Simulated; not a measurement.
Effect of the nuclear size on neutral radon, [Rn]. All-electron calculation, Dirac Kohn-Sham, PBE, spin-unpolarised, spherical densities, finite nucleus; Fermi nuclear charge, rms radius 5.6915 fm. Program: a radial shooting solver on a logarithmic mesh with Libxc functionals. The rms radius is varied about that value; shifts are against it.

[
 {"rms radius (fm)": "4.7353", "total energy shift (eV)": "-62.9", "density at nucleus (e/bohr^3)": "4.11e+06", "1s1/2 shift (meV)": "-24800", "2s1/2 shift (meV)": "-3920", "5s1/2 shift (meV)": "-53.2", "5p1/2 shift (meV)": "-0.278", "6s1/2 shift (meV)": "-8.04", "6p1/2 shift (meV)": "0.196", "6p3/2 shift (meV)": "0.567"},
 {"rms radius (fm)": "5.2703", "total energy shift (eV)": "-28.4", "density at nucleus (e/bohr^3)": "3.902e+06", "1s1/2 shift (meV)": "-11200", "2s1/2 shift (meV)": "-1770", "5s1/2 shift (meV)": "-24.1", "5p1/2 shift (meV)": "-0.128", "6s1/2 shift (meV)": "-3.64", "6p1/2 shift (meV)": "0.089", "6p3/2 shift (meV)": "0.256"},
 {"rms radius (fm)": "5.6915", "total energy shift (eV)": "0", "density at nucleus (e/bohr^3)": "3.76e+06", "1s1/2 shift (meV)": "0.000", "2s1/2 shift (meV)": "0.000", "5s1/2 shift (meV)": "0.000", "5p1/2 shift (meV)": "0.000", "6s1/2 shift (meV)": "0.000", "6p1/2 shift (meV)": "0.000", "6p3/2 shift (meV)": "0.000"},
 {"rms radius (fm)": "6.198", "total energy shift (eV)": "35.7", "density at nucleus (e/bohr^3)": "3.608e+06", "1s1/2 shift (meV)": "14100", "2s1/2 shift (meV)": "2220", "5s1/2 shift (meV)": "30.2", "5p1/2 shift (meV)": "0.167", "6s1/2 shift (meV)": "4.56", "6p1/2 shift (meV)": "-0.110", "6p3/2 shift (meV)": "-0.322"},
 {"rms radius (fm)": "6.8013", "total energy shift (eV)": "80.2", "density at nucleus (e/bohr^3)": "3.448e+06", "1s1/2 shift (meV)": "31600", "2s1/2 shift (meV)": "5000", "5s1/2 shift (meV)": "67.8", "5p1/2 shift (meV)": "0.384", "6s1/2 shift (meV)": "10.2", "6p1/2 shift (meV)": "-0.247", "6p3/2 shift (meV)": "-0.723"}
]

Slopes of the eigenvalues against <r^2> in GHz/fm^2, as finite differences over the two radii next to the reference (eigenvalue slopes, not the field-shift constants of lines): 1s1/2 574000, 2s1/2 90800, 5s1/2 1230, 5p1/2 6.71, 6s1/2 186, 6p1/2 -4.52, 6p3/2 -13.1.

Time and hardware: 5 timed runs behind this took 0.13 to 0.14 s of wall time each (median 0.13 s), on one thread (processor not recorded).
